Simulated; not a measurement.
Species: the cobalt ion Co4+. Configuration: [Ar] 3d5. Calculated with a radial shooting solver on a logarithmic mesh with Libxc functionals: non-relativistic Kohn-Sham, exchange-only LDA, spin-polarised, spherical densities, point nucleus; open shells are filled with parallel spins first.

Normalised radial functions P(r) = r R(r), r in bohr:

```
   r/bohr * 2p up, o 3d up (the largest magnitude, 2.03, reaches the edge; | marks zero, & curves that meet)
 0.002666 &
 0.003362 &
 0.004274 &
 0.005434 &
 0.006853 o*
 0.008711 o*
  0.01107 o *
  0.01397 o  *
  0.01775 o   *
  0.02257 o     *
  0.02846 o        *
  0.03618 o            *
    0.046 o                 *
  0.05801 |o                       *
  0.07375 |o                               *
  0.09375 | o                                       *
   0.1182 |   o                                            *
   0.1503 |     o                                                *
   0.1911 |        o                                             *
    0.241 |            o                                    *
   0.3063 |                 o                    *
   0.3894 |                      o  *
    0.495 |             *            o
   0.6243 |     *                      o
   0.7936 | *                        o
    1.009 *                      o
    1.272 *                 o
    1.617 *          o
    2.056 *     o
    2.593 *  o
    3.297 *o
```

2p up: eigenvalue -827.62 eV, 0 radial nodes, <r> = 0.227 bohr, 90 % of the charge inside 0.371 bohr. 3d up: eigenvalue -67.347 eV, 0 radial nodes, <r> = 0.869 bohr, 90 % of the charge inside 1.44 bohr.

Run time: the calculation behind this took 0.2 s of wall time on one thread (processor not recorded).
